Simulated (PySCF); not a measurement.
A PySCF script (with the pyscf-properties extension) for the NMR shieldings of SMILES Br[SiH2][C@H](C#C)/N=C/C, C5H8BrNSi, on a GFN2-xTB geometry:

```python
import basis_set_exchange as bse
import numpy as np
from pyscf import gto, dft
from pyscf.prop import nmr

atoms = """
C    -2.066789    1.797555   -0.688308
C    -1.538182    0.939083   -0.040769
C    -0.861357   -0.117643    0.678323
N     0.570878   -0.131583    0.652232
C     1.247158    0.590335   -0.123082
C     2.730278    0.493792   -0.147273
Si   -1.303567   -1.845847   -0.024494
Br   -3.483689   -2.167246    0.222309
H    -2.557106    2.559338   -1.217423
H    -1.158730   -0.080729    1.734608
H     0.796917    1.319310   -0.810748
H     3.073705   -0.225614    0.590840
H     3.062998    0.187780   -1.138826
H     3.168023    1.468807    0.061830
H    -1.052287   -1.892940   -1.457437
H    -0.635849   -2.885455    0.738302
"""
names = dict.fromkeys(["C", "N", "Si", "Br", "H"], "pcSseg-1")
basis = {el: gto.basis.parse(bse.get_basis(n, elements=[el], fmt="nwchem")) for el, n in names.items()}
mol = gto.M(atom=atoms, basis=basis, charge=0, verbose=0)
mf = dft.RKS(mol, xc="PBE0")
mf.grids.level = 2
mf.grids.alignment = dft.numint.BLKSIZE   # the property module wants whole blocks of grid points
mf.conv_tol = 1e-9
mf.kernel()

calc = nmr.RKS(mf)   # GIAO
C = mf.mo_coeff
Co = C[:, mf.mo_occ > 0]
resp = mf.gen_response(singlet=True, hermi=2)
def vind(x):   # induced exchange potential for any number of trial vectors
    d = np.einsum("pi,xij,qj->xpq", C, 2 * x.reshape(-1, C.shape[1], Co.shape[1]), Co, optimize=True)
    return np.einsum("xpq,pi,qj->xij", resp(d - d.transpose(0, 2, 1)), C, Co, optimize=True).ravel()
mo1, _ = nmr.rhf.solve_mo1(calc, with_cphf=vind)
sigma = calc.kernel(mo1)
for i, s in enumerate(sigma):   # ppm
    w = np.linalg.eigvalsh((s + s.T) / 2)
    print("%2d %-2s iso %8.1f  s11 %8.1f  s22 %8.1f  s33 %8.1f" % (i, mol.atom_pure_symbol(i), w.mean(), *w))
```

Problem. Give the expected output.

Solution. 
```
 0 C  iso     98.2  s11     22.0  s22     44.7  s33    228.0
 1 C  iso    105.0  s11      2.8  s22     19.1  s33    293.1
 2 C  iso    133.7  s11    112.2  s22    121.9  s33    166.9
 3 N  iso    -75.4  s11   -373.1  s22   -102.3  s33    249.1
 4 C  iso     21.2  s11    -77.3  s22      8.0  s33    132.8
 5 C  iso    159.6  s11    142.0  s22    148.8  s33    188.1
 6 Si iso    366.5  s11    342.4  s22    359.4  s33    397.8
 7 Br iso   2746.5  s11   2553.4  s22   2805.8  s33   2880.3
 8 H  iso     29.4  s11     24.2  s22     25.2  s33     38.8
 9 H  iso     26.8  s11     24.0  s22     26.1  s33     30.3
10 H  iso     23.5  s11     20.8  s22     22.2  s33     27.4
11 H  iso     29.4  s11     25.6  s22     28.8  s33     33.9
12 H  iso     29.6  s11     26.7  s22     27.7  s33     34.6
13 H  iso     29.6  s11     26.4  s22     27.6  s33     34.8
14 H  iso     27.1  s11     22.7  s22     26.1  s33     32.4
15 H  iso     26.4  s11     21.6  s22     25.4  s33     32.3
```

These numbers come from an equivalent density-fitted implementation of the same equations, which agrees with the script to about 0.01 ppm for H and up to a few tenths of a ppm for heavy atoms, so last digits may differ.

Relativistic effects, spin–orbit coupling among them, are left out; they matter for Br and for the light atoms bonded to it.

Size and cost of the density-fitted run: 207 basis functions, 42 s wall time on 1 thread of an Arm Neoverse V1, shared host; peak memory 0.86 GiB.
